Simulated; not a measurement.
Compare A (`C[N]1B[SiH2][AlH]1`) with its isomer B (`B[SiH2][CH]1[NH][AlH]1`).

Calculated with an electronic-structure code (gas phase, PBE0-D4/def2-TZVP geometries, no zero-point term in ΔE). CCSD(T)/CBS is the MP2 limit (def2-TZVPP, def2-QZVPP) plus CCSD(T) − MP2 in def2-TZVPP, frozen cores. DFT in def2-TZVPP. B3LYP here is the variant with VWN-RPA as its local correlation; programs differ in this. One conformer a species, not always the lowest.

(1) Which isomer does CCSD(T)/CBS put lower? Give the gap. (Estimate.)

(2) Give E(B) − E(A) in kJ/mol with B2PLYP, CCSD/def2-TZVPP, HF/def2-TZVPP, ωB97M-V, B3LYP, r2SCAN-D4, B3LYP-D4. (Estimate.)

Largest T1 diagnostic: 0.015.

Answers

(1) The program gave: A, by 297.6 kJ/mol.

(2) Computed: B2PLYP 298.1, CCSD/def2-TZVPP 301.3, HF/def2-TZVPP 296.1, ωB97M-V 296.8, B3LYP 296.5, r2SCAN-D4 300.3, B3LYP-D4 297.3. None reverses the order clearly.

From PBE to PBE0 (25 % exact exchange), in def2-TZVPP and without D4, E(B) − E(A) moves by +6.3 kJ/mol. In def2-TZVPP, CCSD(T) changes the Hartree–Fock value by +7.0 kJ/mol (the triples alone add +1.8 kJ/mol) and MP2 changes it by +4.2 kJ/mol.

Wall times of runs on species here (12 atoms): PBE0-D4/def2-TZVPP single point (2 runs), 3.6 to 4.4 s each; B97M-V/def2-TZVPP single point, 12 s; MP2/def2-QZVPP single point (2 runs), 27 to 32 s each; PBE0-D4/def2-TZVP vibrational analysis, 3 min. They ran on 4 threads of Arm Neoverse V1. The hosts were shared, and the program was a development build.
